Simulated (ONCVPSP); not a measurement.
# Logarithmic derivatives: thulium, ONCV

```json
{"Element": "Tm", "Generator": "ONCVPSP 4.0.1", "Type": "optimised norm-conserving Vanderbilt (ONCV)", "Functional": "revPBE", "Relativity": "fully relativistic", "Frozen core": "[Kr] 4d10 4f12", "Valence charge": "11", "Reference configuration": "5s2 5p6 5d1 6s2", "Partial waves": "5s+6s: rc 2.30 bohr, ncon 4, nbas 7, qcut 5.4 1/bohr, 2 projectors; 5p: rc 1.90 bohr, ncon 4, nbas 7, qcut 6.8 1/bohr, 2 projectors, debl 1.5 Ha; 5d: rc 2.90 bohr, ncon 4, nbas 8, qcut 5.2 1/bohr, 2 projectors, debl 1.6 Ha", "Local potential": "polynomial inside 1.65 bohr (lpopt 2, dvloc0 -1 Ha)", "Core correction": "Teter function, fcfact 3.5, rcfact 1.1"}
```

Open shells are filled in proportion to 2j + 1.

The phase is arctan(r·R′/R) of the radial function R(r), unwrapped; energies in Ha, scanned from -4 to 5 Ha. A pole is an energy at which the radial function vanishes at the test radius. The pseudo phase is shifted by a multiple of π to meet the all-electron one at the reference energy, and phase errors are pseudo minus all-electron; the curves can meet again beyond the range given. Levels narrower than the energy grid can be missing from the lists of poles.

```csv
channel,radius (bohr),reference energy (Ha),"poles, all-electron","poles, pseudo",unbroken range about the reference energy with phases within 0.05 rad,phase error 1 Ha above the reference energy (rad)
s,2.33,-0.16,"-2.03, 2.59","-2.03, 2.56",below 4.1,-0.000
p3/2,1.93,-1.05,-0.29,-0.29,the whole range,+0.000
p1/2,1.93,-1.28,-0.69,-0.69,the whole range,-0.000
d5/2,2.95,-0.07,"0.26, 2.83","0.26, 2.84",below 4.3,+0.001
d3/2,2.95,-0.08,"0.23, 2.77","0.23, 2.78",below 4.1,+0.002
```

Phases in the d3/2 channel:

```csv
E (Ha),all-electron,pseudo
-3.98,1.433,1.433
-3.74,1.428,1.428
-3.50,1.422,1.422
-3.26,1.416,1.416
-3.02,1.409,1.409
-2.78,1.401,1.401
-2.54,1.391,1.391
-2.30,1.380,1.380
-2.06,1.366,1.366
-1.82,1.349,1.349
-1.58,1.328,1.328
-1.34,1.299,1.299
-1.10,1.257,1.257
-0.86,1.190,1.190
-0.62,1.057,1.058
-0.38,0.657,0.657
-0.14,-0.785,-0.785
0.10,-1.442,-1.442
0.34,-1.655,-1.655
0.58,-1.821,-1.820
0.82,-2.078,-2.076
1.06,-2.811,-2.808
1.30,-3.948,-3.948
1.54,-4.346,-4.346
1.78,-4.499,-4.498
2.02,-4.580,-4.580
2.26,-4.634,-4.633
2.50,-4.674,-4.673
2.74,-4.708,-4.707
2.98,-4.740,-4.737
3.22,-4.773,-4.769
3.46,-4.812,-4.804
3.70,-4.864,-4.850
3.94,-4.948,-4.919
4.18,-5.132,-5.051
4.42,-5.790,-5.420
4.66,-7.120,-6.675
4.90,-7.512,-7.394
```

The ONCVPSP run behind this needed 7.2 s (wall time) on one thread (processor not recorded).
